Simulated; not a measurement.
# A substitution series on C: H to CH3

On one C centre that keeps I, n of the H ligands are replaced by CH3. The HOMO–LUMO gap y in eV at wB97X-V/def2-TZVPP. Shapes, held fixed at every level: PBE0-D4/def2-TZVP. Programs: an electronic-structure code.

| molecule | n | y (eV) |
| --- | --- | --- |
| CH3I | 0 | 10.93 |
| C2H5I | 1 | 10.90 |
| C3H7I | 2 | ? |
| C4H9I | 3 | 10.66 |

Q: Fit y = c + s·n to the known rows and predict C3H7I.

A: 
1. Means of the 3 rows: n = 1.33333, y = 10.830.
2. Σ(Δn)² = 4.6667, Σ(Δn·Δy) = -0.44, so the slope is -0.44/4.6667 = -0.094285.
3. Intercept: 10.830 − (-0.094285) × 1.33333 = 10.956. The largest residual of the fit is 0.038.
4. C3H7I: 10.956 + (-0.094285) × 2 = 10.77 eV.

The run gave 10.82 eV, so the prediction is off by -0.05 eV, about the scatter of the fit. The step per swap changes from -0.03 to -0.16 eV along the series, so a line misses the bend. Other levels give for C3H7I: SPW92/def2-TZVPP 4.32; PBE-D4/def2-TZVPP 4.37; r2SCAN0-D4/def2-TZVPP 6.73 eV. Orbital gaps aren't excitation energies, and the LUMO depends on the basis. For atoms past krypton def2 sets carry core potentials with scalar relativity.

Timing: 16 timed runs behind this (inputs of 5 to 14 atoms) took 0.65 to 7 s of wall time each (median 2.3 s), on 2 to 4 threads of various AMD EPYC and Arm Neoverse processors, plus one NVIDIA H100 GPU for 4 of the runs. The hosts and some GPUs were shared, so the times are rough. The program was a development build.
